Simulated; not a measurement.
The vanadium ion V17+, 6 electrons, occupied as [He] 2s2 2p2 (the NIST ground configuration). All-electron calculation, scalar-relativistic Kohn-Sham, PBE, spin-polarised, spherical densities, finite nucleus; open shells are filled with parallel spins first; Fermi nuclear charge, rms radius 3.6002 fm. Program: a radial shooting solver on a logarithmic mesh with Libxc functionals.

Unscreened Slater integrals over Kohn-Sham orbitals (eV). They are taken over the spin-up orbitals. Empty in this configuration: 3s.

integral    value
F0(2p,2p)  100.77
F2(2p,2p)  48.180
F0(2p,2s)  92.022
G1(2p,2s)  52.257
F0(2p,1s)  136.58
G1(2p,1s)  24.980
F0(2p,3s)  47.004
G1(2p,3s)  4.9612
F0(2s,2s)  86.499
F0(2s,1s)  121.17
G0(2s,1s)  11.808
F0(2s,3s)  45.911
G0(2s,3s)  3.9219
F0(1s,1s)  386.57
F0(1s,3s)  53.745
G0(1s,3s)  2.7672
F0(3s,3s)  35.967

Derived for the open shells (J is the average intra-shell exchange parameter used in DFT+U). 2p: J = F2/5 = 9.636 eV; in LS coupling 1D lies 6 F2/25 = 11.56 eV above 3P.

Time and hardware: the run behind this took 0.08 s on one thread (processor not recorded).
